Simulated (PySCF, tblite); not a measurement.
Isomers of C5H10OSSi. Computed with GFN2-xTB (tblite): harmonic, unscaled wavenumbers at the GFN2-xTB geometry, gas phase. This tight-binding method is rough: wavenumbers can miss measured ones by several per cent, in bad cases by 10 to 20. Modes of hydrogen on silicon and sulfur can be 10 to 20 % off. One conformer each.

Electronic energies: PBE0/pcSseg-1 single points on the GFN2-xTB geometries (PySCF, gas phase).

| SMILES | electronic energy, lowest = 0 (kJ/mol) |
| --- | --- |
| O[C@@H]1C[C@@]12C[C@H]2S[SiH3] | 174.3 |
| C=C1[C@@H](OC)[Si@H]1SC | 211.9 |
| C=C[SiH2]S[C@H](C)C=O | 44.3 |
| C=C[Si@@H](S)OC1CC1 | 0.0 |

Task: How do GFN2-xTB zero-point energies change the relative energies?

Result: 
| SMILES | ZPE (kJ/mol) | of it from modes above 1550 cm⁻¹ | electronic (kJ/mol) | with ZPE, lowest = 0 (kJ/mol) | lowest mode (cm⁻¹) | rings |
| --- | --- | --- | --- | --- | --- | --- |
| C=C[Si@@H](S)OC1CC1 | 352.5 | 185.9 | 0.0 | 0.0 | 28 | 1 |
| C=C[SiH2]S[C@H](C)C=O | 349.1 | 192.1 | 44.3 | 40.9 | 48 | 0 |
| O[C@@H]1C[C@@]12C[C@H]2S[SiH3] | 348.3 | 182.3 | 174.3 | 170.1 | 37 | 2 |
| C=C1[C@@H](OC)[Si@H]1SC | 354.6 | 186.3 | 211.9 | 214.0 | 40 | 1 |

The zero-point energies span 6.3 kJ/mol, from `O[C@@H]1C[C@@]12C[C@H]2S[SiH3]` to `C=C1[C@@H](OC)[Si@H]1SC`. The order is unchanged.

Task: And how do the electronic energies of GFN2-xTB itself compare?

Result: `C=C[Si@@H](S)OC1CC1` 0.0; `C=C[SiH2]S[C@H](C)C=O` 118.3; `O[C@@H]1C[C@@]12C[C@H]2S[SiH3]` 100.6; `C=C1[C@@H](OC)[Si@H]1SC` 258.2 kJ/mol, lowest = 0. Against the energies above, taken from the same isomer `C=C[Si@@H](S)OC1CC1`, the largest difference is 74.0 kJ/mol.

Task: What do entropy and thermal enthalpy add at 298.15 K and 1 bar (rigid rotor, harmonic oscillator, one conformer each)?

Result: 
| SMILES | point group | symmetry number | S (J/(mol K)) | H − H(0) (kJ/mol) | ZPE + H − H(0) − TS (kJ/mol) |
| --- | --- | --- | --- | --- | --- |
| C=C[Si@@H](S)OC1CC1 | C1 | 1 | 454.4 | 31.96 | 249.0 |
| C=C[SiH2]S[C@H](C)C=O | C1 | 1 | 442.9 | 32.67 | 249.7 |
| O[C@@H]1C[C@@]12C[C@H]2S[SiH3] | C1 | 1 | 424.4 | 30.04 | 251.8 |
| C=C1[C@@H](OC)[Si@H]1SC | C1 | 1 | 443.8 | 32.53 | 254.8 |

Wall time of the runs with 18 atoms in the input: PBE0/pcSseg-1 NMR shielding in PySCF (4 runs), 17 s to 2.4 min each. They ran on one thread of various AMD EPYC, Arm Neoverse and Intel Xeon processors. The times give a sense of scale. The hosts were shared, so the times are rough.
